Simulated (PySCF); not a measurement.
Correlation energy of Rn (radon, neutral)

[Xe] 4f14 5d10 6s2 6p5 7s1, high-spin 3P determinant (an excited configuration). All numbers are calculated (PySCF 2.14, scalar relativity through the core potential, in aug-cc-pVQZ-PP with ECP60MDF (7s7p5d3f2g, 92 functions)). Frozen: 5s2 5p6 5d10; 8 electrons correlated.

```csv
level,correlation energy (mhartree)
CCSD,-149.21
(T),-5.68
CCSD(T),-154.89
```

Diagnostics: T1 = 0.015, D1 = 0.0544, largest double amplitude 0.047.

Spin-orbit coupling, absent here, splits the open shell strongly. The outer electron is Rydberg-like, and this basis confines it to a smaller radius and binds it less than a complete one would.

Cost of the coupled-cluster step: of the order of 40 core-seconds, for 8 correlated electrons.
